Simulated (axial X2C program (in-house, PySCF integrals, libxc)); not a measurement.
## GeAt⁻: cheaper levels and CCSD(T), 2c

All values were computed with an in-house all-electron X2C program for linear molecules (integrals from PySCF). Two-component (2c) means X2C with spin–orbit coupling and atomic mean-field two-electron Coulomb and Gaunt terms. Basis: At dyall-acv3z [13s15p11d6f1g], Ge dyall-acv3z [10s10p8d5f1g] (cores contracted in-house); Gaussian nuclei, density fitting, unrestricted open shells. Masses: At 209.987 u, Ge 73.921 u.

State: Ω = 1 (⟨Sz⟩ = 1.00, ⟨Lz⟩ = 0.00 at HF); fragments At- + Ge.

```csv
level,Re (Å),ωe (cm⁻¹)
PBE0,2.850,141.3
HF,2.989,112.9
MP2,2.871,140.9
CCSD,2.895,134.9
BLYP,2.938,123.4
```

Correlated methods: 12 electrons correlated (number of frozen shells: At 5 s, 4 p, 3 d, 1 f; Ge 3 s, 2 p, 1 d), 332 virtual spin orbitals or spinors in MP2, 90 natural virtuals in coupled cluster.

CCSD(T), same Hamiltonian and basis:

Re = 2.889 Å, ωe = 137.0 cm⁻¹; T1 = 0.015 (Lee–Taylor normalisation).

Give the differences from CCSD(T) in the columns below.



```json
{"level": "PBE0", "ΔRe (Å)": "-0.039", "Δωe (cm⁻¹)": "4.3"}
{"level": "HF", "ΔRe (Å)": "0.100", "Δωe (cm⁻¹)": "-24.1"}
{"level": "MP2", "ΔRe (Å)": "-0.018", "Δωe (cm⁻¹)": "3.9"}
{"level": "CCSD", "ΔRe (Å)": "0.006", "Δωe (cm⁻¹)": "-2.1"}
{"level": "BLYP", "ΔRe (Å)": "0.049", "Δωe (cm⁻¹)": "-13.6"}
```

One determinant describes the state; a PBE0 search over occupations chose it and may have missed a lower one. De is not given where an atomic determinant may have missed its ground term or J level, or where the truncated virtual space spoils (T). Density functionals use the spin component along the axis (collinear). CCSD and (T) use frozen natural virtuals with an MP2 correction for the truncation; (T) itself is uncorrected, so its De runs slightly low. PBE0 can misorder states that lie within some tenths of an eV, so this need not be the ground state of the molecule. The nearest other 2c determinant of the search, Ω = 0, lies 0.54 eV up at the distance of the search. The functionals have no current-density term, which raises determinants with orbital currents, atoms included. With several unpaired electrons one determinant need not be a pure state. Open-shell Ω = 0 determinants with evenly filled partner blocks cannot be reached by this program, so the Ω shown need not be the lowest component. This is the Ω = 1 component of a π² triplet; the 0⁺ component is not one determinant and can lie lowest. The highest occupied level of some functionals is positive through self-interaction error; at Hartree–Fock it is bound. With the outer-core shells frozen, correlated bond lengths of heavy atoms tend to come out a few hundredths of an ångström too long.

Run times: 5 timed runs behind this (inputs of 2 atoms) took 4.3 to 51 s of wall time each (median 18 s), on one thread of Arm Neoverse V1. The hosts were shared, so the times are rough.
